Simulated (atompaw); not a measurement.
# How hard is this Nb PAW (atompaw) potential?

```json
{"Element": "niobium", "Generator": "atompaw 4.2.0.5", "Type": "PAW", "Functional": "PBEsol", "Relativity": "scalar-relativistic", "Frozen core": "[Ar] 3d10", "Valence charge": "13", "Reference configuration": "4s2 4p6 4d3 5s0 5p0 (charge +2)", "Partial waves": "4s (bound): rc 1.85 bohr; 5s (bound, empty): rc 1.95 bohr; 4p (bound): rc 2.35 bohr; 5p (bound, empty): rc 2.50 bohr; 4d (bound): rc 2.50 bohr; 4d channel at 1.2 Ry: rc 2.50 bohr", "Local potential": "bessel scheme, radius 1.80 bohr", "Core correction": "smooth core density matched at 1.65 bohr", "Augmentation charge": "sinc compensation charge, radius 2.20 bohr; PAW radius 2.50 bohr; waves and projectors: custom polynom vanderbiltortho"}
```

The pseudo-atom Hamiltonian at the reference potential is diagonalised in spherical Bessel functions j_l(qr) that vanish at 20 bohr, with q² up to the cutoff. All-electron valence levels (Ry): 4s -5.5733, 5s -1.2358, 4p -3.8093, 5p -0.8866, 4d -1.4023.

Task: How do the lowest levels (Ry) of each channel move with the cutoff, and are there ghosts?

Result:

| cutoff (Ry) | s #1 | s #2 | p #1 | p #2 | p #3 | d #1 | d #2 | f #1 | Σ f·Δε (mRy) |
| --- | --- | --- | --- | --- | --- | --- | --- | --- | --- |
| 8 | -5.4864 | -1.2160 | -3.6867 | -0.8760 | -0.3779 | -1.2765 | -0.4499 | -0.3062 | 1287.3 |
| 12 | -5.5668 | -1.2346 | -3.8041 | -0.8862 | -0.3817 | -1.3958 | -0.4648 | -0.3069 | 64.0 |
| 18 | -5.5726 | -1.2355 | -3.8081 | -0.8864 | -0.3818 | -1.4014 | -0.4653 | -0.3070 | 11.5 |
| 21 | -5.5727 | -1.2356 | -3.8086 | -0.8865 | -0.3819 | -1.4017 | -0.4654 | -0.3070 | 7.3 |
| 30 | -5.5732 | -1.2358 | -3.8092 | -0.8865 | -0.3819 | -1.4022 | -0.4655 | -0.3070 | 0.8 |
| 40 | -5.5733 | -1.2358 | -3.8093 | -0.8866 | -0.3819 | -1.4023 | -0.4655 | -0.3070 | 0.3 |
| 400 | -5.5733 | -1.2358 | -3.8093 | -0.8866 | -0.3819 | -1.4023 | -0.4655 | -0.3070 | 0.0 |

Result: no extra level below or beside the all-electron valence levels (s, p, d, f tested); 10 mRy is reached at 21 Ry and 1 mRy at 30 Ry.

The atompaw run behind this took 3.8 s of wall time on one thread (processor not recorded).
